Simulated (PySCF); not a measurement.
## Basis and Hamiltonian dependence of the ionisation energy of Rn⁺

Rn⁺ [Xe] 4f14 5d10 6s2 6p5 (2P) → Rn²⁺ [Xe] 4f14 5d10 6s2 6p4 (3P). Calculated with PySCF 2.14 from differences of total energies of unrestricted determinants, without spin-orbit coupling. Values in eV.

```
                                                                                                      basis    Hamiltonian  functions     UHF     PBE    PBE0  MP2 (valence)  CCSD(T) (valence)  CCSD(T) (valence and next inner shell)
                                                                                   cc-pVDZ-PP with ECP60MDF            ECP         23  18.917     n/a  19.922         19.377             19.381                                     n/a
                                                                             aug-cc-pwCVDZ-PP with ECP60MDF            ECP         48  18.869  19.845  19.883         19.374             19.390                                  19.458
                                                      def2-TZVP with the def2 core potential (60 electrons)            ECP         50  18.842     n/a  19.865         19.510             19.574                                     n/a
                                                                               aug-cc-pVTZ-PP with ECP60MDF            ECP         55  18.848  19.829  19.869         19.535             19.600                                     n/a
                                                    def2-TZVPPD with the def2 core potential (60 electrons)            ECP         59  18.839  19.824  19.864         19.508             19.572                                  19.666
                                aug-cc-pVTZ-PP with one added diffuse shell each of d, f type with ECP60MDF            ECP         67  18.848  19.829  19.869         19.536             19.601                                     n/a
                                                                                               x2c-TZVPPall  spin-free X2C         83  18.863  19.840  19.884         19.528             19.593                                  19.680
                                                                             aug-cc-pwCVTZ-PP with ECP60MDF            ECP         96  18.832  19.822  19.859         19.548             19.617                                     n/a
def2-QZVPP with one added diffuse shell each of s, p, d, f type with the def2 core potential (60 electrons)            ECP         98  18.832     n/a     n/a         19.635             19.725                                     n/a
                                          x2c-TZVPPall with one added diffuse shell each of s, p, d, f type  spin-free X2C         99  18.853  19.833  19.876         19.526             19.593                                     n/a
                       aug-cc-pVQZ-PP with one added diffuse shell each of s, p, d, f, g type with ECP60MDF            ECP        117  18.833  19.818  19.857         19.644                n/a                                     n/a
                                                                                            aug-cc-pVQZ-DK3  spin-free X2C        118  18.843     n/a     n/a         19.644             19.735                                     n/a
                                        aug-cc-pwCVTZ-DK3 with one added diffuse shell each of s, d, f type  spin-free X2C        138  18.837  19.825  19.865         19.551                n/a                                     n/a
                                                                                               x2c-QZVPPall  spin-free X2C        142  18.839  19.824  19.865         19.630                n/a                                     n/a
```

Frozen in the all-electron rows: valence and next inner shell: [Kr] 4d10 4f14; valence: [Xe] 4f14 5d10; with a core potential, the same shells as far as they lie outside it.

Spin-orbit coupling is strong in these open shells (close to jj coupling), so the scalar numbers refer to model states.

Between the lowest levels the reference is 18.99 ± 0.06 eV (theoretical estimate listed by NIST; NIST Atomic Spectra Database, ionization energies); it includes spin-orbit coupling, which these numbers lack.
